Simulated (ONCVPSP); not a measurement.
# Scattering properties, ONCV potential for Ra (Z = 88)

ONCVPSP 4.0.1 input, shortened (lines: element, Z, core and valence counts, functional; n l f; lmax; l rc ep ncon nbas qcut; lloc lpopt rc5 dvloc0; l nproj debl; icmod fcfact rcfact), PBE, scalar-relativistic:

```
  Ra 88.00   13    4        4      upf
    1    0    2.00
    2    0    2.00
    2    1    6.00
    3    0    2.00
    3    1    6.00
    3    2   10.00
    4    0    2.00
    4    1    6.00
    4    2   10.00
    4    3   14.00
    5    0    2.00
    5    1    6.00
    5    2   10.00
    6    0    2.00
    6    1    6.00
    7    0    1.75
    7    1    0.25
    2
    0    2.80    0.00    3    6    5.00
    1    4.00    0.00    4    9    3.60
    2    3.75    0.07    4    9    2.80
    4    5    2.45    2.00
    0    2    0.80
    1    2    0.80
    2    3    2.20
    3    4.50    1.75
```

In the d channel the program set the typed energies aside and used 0.050, 2.250, 4.450 Ha.

The phase is arctan(r·R′/R) of the radial function R(r), unwrapped; energies in Ha, scanned from -3 to 5 Ha. A pole is an energy at which the radial function vanishes at the test radius. The pseudo phase is shifted by a multiple of π to meet the all-electron one at the reference energy, and phase errors are pseudo minus all-electron; the curves can meet again beyond the range given. Levels narrower than the energy grid can be missing from the lists of poles. Where the grid stepped over a known ghost or core level, its pole and its step of π were put in at the level’s energy.

```
channel  radius (bohr)  reference energy (Ha)      poles, all-electron            poles, pseudo  unbroken range about the reference energy with phases within 0.05 rad  phase error 1 Ha above the reference energy (rad)
      s           2.85                  -0.13              -1.18, 2.13              -1.18, 2.08                                                              below 3.2                                             -0.002
      p           4.05                  -0.04        -0.59, 0.90, 3.12  -0.59, 0.89, 2.69, 4.94                                                              below 1.4                                             -0.005
      d           3.82                   0.05  -2.56, 0.24, 2.02, 4.76         0.24, 2.02, 4.76                                                             above -2.6                                             +0.007
```

Phases in the p channel:

| E (Ha) | all-electron | pseudo |
| --- | --- | --- |
| -2.98 | 1.454 | 1.454 |
| -2.76 | 1.448 | 1.448 |
| -2.54 | 1.442 | 1.442 |
| -2.32 | 1.434 | 1.434 |
| -2.10 | 1.425 | 1.425 |
| -1.88 | 1.414 | 1.414 |
| -1.66 | 1.400 | 1.400 |
| -1.44 | 1.381 | 1.381 |
| -1.22 | 1.355 | 1.355 |
| -1.00 | 1.309 | 1.309 |
| -0.78 | 1.173 | 1.173 |
| -0.56 | -1.672 | -1.672 |
| -0.34 | -1.910 | -1.910 |
| -0.12 | -2.231 | -2.231 |
| 0.10 | -3.474 | -3.475 |
| 0.32 | -4.350 | -4.351 |
| 0.54 | -4.568 | -4.570 |
| 0.76 | -4.667 | -4.670 |
| 0.98 | -4.735 | -4.741 |
| 1.20 | -4.801 | -4.815 |
| 1.42 | -4.898 | -4.945 |
| 1.64 | -5.152 | -5.549 |
| 1.86 | -6.734 | -7.424 |
| 2.08 | -7.548 | -7.690 |
| 2.30 | -7.701 | -7.775 |
| 2.52 | -7.766 | -7.824 |
| 2.74 | -7.806 | -7.864 |
| 2.96 | -7.835 | -7.904 |
| 3.18 | -7.861 | -7.962 |
| 3.40 | -7.886 | -8.094 |
| 3.62 | -7.916 | -9.104 |
| 3.84 | -7.957 | -10.691 |
| 4.06 | -8.032 | -10.857 |
| 4.28 | -8.252 | -10.917 |
| 4.50 | -9.880 | -10.950 |
| 4.72 | -10.708 | -10.975 |
| 4.94 | -10.845 | -10.995 |

Cost: the ONCVPSP run behind this took 9.9 s of wall time on one thread (processor not recorded).
